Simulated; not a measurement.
Results of a calculation; reference values are marked as such.
Exchange energies: the exact (Fock) value of the Kohn-Sham orbitals and density-functional approximations, in hartree. Species: Co4+ [Ar] 3d5; Rf11+ [Rn] 5f7; K+ [Ar]; Mo [Kr] 4d5 5s1; He+ 1s1. Code: a radial shooting solver on a logarithmic mesh with Libxc functionals. Model: non-relativistic Kohn-Sham, exchange-only PBE, spin-polarised, spherical densities, point nucleus. Every spin shell is full or empty, so the densities are truly spherical. Functionals are evaluated on that one density, not self-consistently.

functional	Co4+	Rf11+	K+	Mo	He+
exact	-56.5875	-519.690	-32.5275	-119.742	-0.618363
LDA	-52.914	-501.83	-30.083	-113.55	-0.53106
PBE	-56.310	-517.84	-32.347	-119.28	-0.60695
PBEsol	-54.938	-511.10	-31.440	-116.91	-0.58036
WC	-55.895	-516.64	-32.040	-118.69	-0.59466
B86b	-56.613	-519.45	-32.542	-119.82	-0.61283
EV93	-56.828	-516.68	-32.818	-119.58	-0.64328
APBE	-56.848	-520.58	-32.699	-120.22	-0.61656
revTPSS	-56.196	-514.97	-32.350	-118.74	-0.61901
TASK	-55.092	-511.02	-31.580	-116.98	-0.61913
MVS	-56.556	-519.71	-32.472	-119.83	-0.61922

Timing: 5 timed runs behind this needed 0.04 to 0.29 s of wall time each (median 0.12 s), on one thread (processor not recorded).
